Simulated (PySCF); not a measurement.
# Two-component Hartree-Fock for Th⁸⁰⁺ (thorium, charge +80)

Start: [Ne]. Calculated with PySCF 2.14 in an uncontracted even-tempered set (16 s from 18 bohr⁻², ratio 2.6; 14 p from 24 bohr⁻², ratio 2.6; 6 d from 24 bohr⁻², ratio 2.8; 3 f from 500 bohr⁻², ratio 2.8): generalised Hartree-Fock with the X2C-1e Hamiltonian and a Gaussian nucleus; spin-orbit coupling (SO) screened by Boettger's factors.

```json
{"spinor shell": "1s1/2", "electrons": "2", "ε, screened SO (eV)": "-118488.9", "weight of nominal j (screened SO)": "1.000", "rms radius, screened SO (bohr)": "0.0158"}
{"spinor shell": "2s1/2", "electrons": "2", "ε, screened SO (eV)": "-28299.6", "weight of nominal j (screened SO)": "1.000", "rms radius, screened SO (bohr)": "0.0630"}
{"spinor shell": "2p1/2", "electrons": "2", "ε, screened SO (eV)": "-27642.0", "weight of nominal j (screened SO)": "1.000", "rms radius, screened SO (bohr)": "0.0527"}
{"spinor shell": "2p3/2", "electrons": "4", "ε, screened SO (eV)": "-24098.4", "weight of nominal j (screened SO)": "1.000", "rms radius, screened SO (bohr)": "0.0615"}
```

```tsv
quantity	screened SO
E (hartree)	-17246.56941
M_J	0
⟨J²⟩	0.000
⟨L²⟩	0.086
⟨S²⟩	0.086
```

Breit and QED terms are absent; they matter most for the inner s and p1/2 levels.

Densities and radii are taken from the X2C orbitals without a picture-change correction, which distorts them close to the nucleus.
